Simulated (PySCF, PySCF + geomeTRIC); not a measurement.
This doublet lies within 0.05 eV of the relaxed sextet at the level B3LYP-D3(BJ)/def2-TZVP // BP86-D3(BJ)/def2-SVP (PySCF).

Species: [Fe(NH3)6]3+ (charge 3, multiplicity 2).

Task: Give a relaxed geometry from BP86-D3(BJ)/def2-SVP run with PySCF + geomeTRIC.

Result: the end point of this relaxation.
Cartesian coordinates (Å) in one orientation:
```xyz
25

Fe     0.025    -0.017     0.103
N     -0.961    -1.855     0.062
H     -1.985    -1.798    -0.105
H     -0.877    -2.422     0.928
H     -0.620    -2.491    -0.684
N     -1.764     0.974     0.464
H     -2.400     1.056    -0.353
H     -1.670     1.947     0.815
H     -2.346     0.508     1.187
N      1.800    -1.077    -0.178
H      2.665    -0.550     0.055
H      1.965    -1.418    -1.145
H      1.865    -1.936     0.401
N      0.359    -0.113     2.156
H     -0.231    -0.805     2.658
H      0.177     0.778     2.657
H      1.327    -0.367     2.432
N      1.053     1.787     0.053
H      1.611     2.005     0.900
H      0.463     2.630    -0.091
H      1.744     1.837    -0.721
N     -0.329     0.155    -1.942
H     -1.053    -0.489    -2.318
H      0.499    -0.028    -2.542
H     -0.647     1.097    -2.240
```
